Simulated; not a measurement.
Results of a calculation; reference values are marked as such.
Initial-state core-level shifts of the lawrencium ion Lr3+ when its valence configuration changes from [Rn] 5f14. Level of theory: Dirac Kohn-Sham, LDA (Slater exchange, Perdew-Wang correlation), spin-unpolarised, spherical densities, finite nucleus; open shells fill j = l - 1/2 first; Fermi nuclear charge, rms radius 5.95 fm (estimated from 0.836 A^(1/3) + 0.57 fm) (a radial shooting solver on a logarithmic mesh with Libxc functionals). Shifts are changes of the shell-averaged eigenvalues in eV (positive: less bound); the change of the density at the nucleus, which sets a Mossbauer isomer shift, is in e/bohr^3, on a base of 1.567e+07.

\begin{tabular}{lrrrrr}
valence & 3p & 3d & 4s & 6p & density at nucleus \\ \hline
5f12 7p2 & -20.241 & -20.231 & -20.124 & -12.281 & +882 \\
5f11 7p3 & -32.101 & -32.087 & -31.862 & -19.254 & +1303 \\
5f13 6d1 & -6.575 & -6.558 & -6.541 & -3.143 & +271 \\
5f12 6d2 & -13.478 & -13.443 & -13.384 & -6.218 & +565 \\
5f13 7s1 & -8.830 & -8.824 & -8.785 & -5.200 & +1064 \\
5f13 7p1 & -9.851 & -9.846 & -9.811 & -6.160 & +408 \\
5f12 7s1 7p1 & -19.263 & -19.253 & -19.141 & -11.379 & +1602 \\
5f13.5 6d0.5 & -3.243 & -3.236 & -3.230 & -1.578 & +133 \\
5f13 6d0.5 7s0.5 & -7.694 & -7.683 & -7.655 & -4.167 & +660 \\
\end{tabular}

Run times: 10 timed runs behind this needed 0.3 to 0.38 s of wall time each (median 0.32 s), on one thread (processor not recorded).
